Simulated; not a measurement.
Kinetic energies: the exact non-interacting value of the Kohn-Sham orbitals and orbital-free approximations, in hartree. Species: Tc28+ [Ne] 3s2 3p3; Pu41+ [Kr] 4d10 4f7. Calculated with a radial shooting solver on a logarithmic mesh with Libxc functionals: non-relativistic Kohn-Sham, LDA (Slater exchange, Perdew-Wang correlation), spin-polarised, spherical densities, point nucleus. Every spin shell is full or empty, so the densities are truly spherical. Functionals are evaluated on that one density, not self-consistently.

exact: Tc28+ 3642.40; Pu41+ 26031.1
Thomas-Fermi: Tc28+ 3399.2; Pu41+ 24842
von Weizsacker: Tc28+ 1882.8; Pu41+ 9119.6
TF + vW: Tc28+ 5282.0; Pu41+ 33962
TF + vW/9: Tc28+ 3608.4; Pu41+ 25856
TF + vW/5: Tc28+ 3775.7; Pu41+ 26666
LC94: Tc28+ 3634.8; Pu41+ 26034
APBEK: Tc28+ 3637.9; Pu41+ 26039
revAPBEK: Tc28+ 3647.6; Pu41+ 26075
Perdew 92: Tc28+ 3608.8; Pu41+ 25858
Thakkar: Tc28+ 3620.0; Pu41+ 25822
Pearson: Tc28+ 3585.9; Pu41+ 25807
LKT: Tc28+ 4546.5; Pu41+ 30147
PG1: Tc28+ 4364.3; Pu41+ 29249
DePristo-Kress: Tc28+ 3631.7; Pu41+ 25978
Ernzerhof: Tc28+ 3626.7; Pu41+ 25917

Of two timed runs behind this, the shorter needed 0.09 s of wall time and the longer 0.16 s, on one thread (processor not recorded).
